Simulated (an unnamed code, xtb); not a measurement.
**Ranking isomers of C4H8GeOS**

4 gas-phase structures of C4H8GeOS, from a drawn sample of its isomers (lower ones may exist). Each was relaxed with GFN2-xTB; where two conformers were screened, the lower at r2SCAN-D4/def2-SVP is listed:

A. `C[C@@H]1[S][GeH2][CH2]C1=O`, a singlet
B. `C[C@@H]1C(=O)[CH2][Ge@H]1[SH]`, a singlet
C. `C=C([S][GeH3])C(C)=O`, a singlet
D. `C=C1C[O][Ge@H]([SH])[CH2]1`, a singlet

Question: Estimate their order in r2SCAN-D4/def2-SVP energy at these geometries, lowest first.

Answer: Calculated order at r2SCAN-D4/def2-SVP: A (0.0), D (22.4), B (43.1), C (88.5) kJ/mol. CCSD(T)/def2-SVP + ΔMP2/def2-TZVPP after further relaxation puts D lowest instead.

Energies above the lowest of each column, in kJ/mol; the last columns are at PBE0-D3(BJ)/def2-SVP geometries and were run for some of them only (a dash: not run or not comparable):

```csv
structure,GFN2-xTB,HF/STO-3G,r2SCAN-D4/def2-SVP,PBE0-D3(BJ)/def2-SVP,CCSD(T)/def2-SVP + ΔMP2/def2-TZVPP
A,9.0,0.0,0.0,0.0,6.5
D,0.0,61.2,22.4,16.4,0.0
B,79.4,93.4,43.1,42.0,46.3
C,63.8,196.7,88.5,–,–
```

CCSD(T)/def2-SVP + ΔMP2/def2-TZVPP puts D lowest of those it was run on; HF/STO-3G picks A, r2SCAN-D4/def2-SVP picks A, PBE0-D3(BJ)/def2-SVP picks A. CCSD(T)/def2-SVP + ΔMP2/def2-TZVPP orders those it was run on as D (0.0), A (6.5), B (46.3) kJ/mol. Flexible structures stand in one conformer each, not always the lowest. Frequencies (GFN2-xTB) were run for A, B, D alone. The ΔMP2 step shifts differences by up to 18.9 kJ/mol, which makes them less sure. ΔMP2 is the change of the MP2 energy from the smaller to the larger basis.

Over these structures GFN2-xTB departs from r2SCAN-D4/def2-SVP by 23.1 kJ/mol on average once a common shift is removed. The r2SCAN-D4/def2-SVP energy: about 2.7 s on a shared host (unnamed code).

Hardware for the timed run behind this: 4 threads of Arm Neoverse V1. The machine was shared with other jobs. The unnamed code was a development build.
